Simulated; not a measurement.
F₃Ge, charge +1, singlet, at a GFN2-xTB geometry (a state made from the parent by changing its charge); the program with HF/pcseg-1.

Here is a job for the program.
Input:
```yaml
crystal:
  periodic: [false, false, false]
  atoms:
    - {symbol: F, position_ang: [-1.06955497, -1.29731150, 0.03732072]}
    - {symbol: Ge, position_ang: [0.00000000, 0.00000000, -0.00000000]}
    - {symbol: F, position_ang: [1.65849644, -0.27790088, -0.02276996]}
    - {symbol: F, position_ang: [-0.58894146, 1.57521237, -0.01455076]}
basis:
  gaussian:
    orbitals: pcseg-1.json
hamiltonian:
  xc: hf
total_charge: 1
```
The basis file holds pcseg-1 in the JSON format of the Basis Set Exchange.

Output, abridged:

```
Functional definition: HF
617 factors; integrals over basis functions are off by at most 3.1e-4 eV
mean field evaluation 1: about -64565.2488 eV, gradient 6.7e1 eV
mean field evaluation 2: about -64565.3842 eV, gradient 6.7e1 eV
mean field evaluation 4: about -64572.7543 eV, gradient 1.9e0 eV
mean field evaluation 8: about -64572.8165 eV, gradient 2.1e-1 eV
mean field -64572.81665977 eV, -2373.0072432196 hartree, gradient 4.5e-5 eV, S^2 0.000000; 0 other end points of the search recorded, 0 dependent functions left out
reference -64572.81665977 eV, -2373.0072432196 hartree; 29, 29 occupied and 40, 40 virtual orbitals, 617 factors
Total energy: -64572.81665977 eV, -2373.0072432196 hartree
```
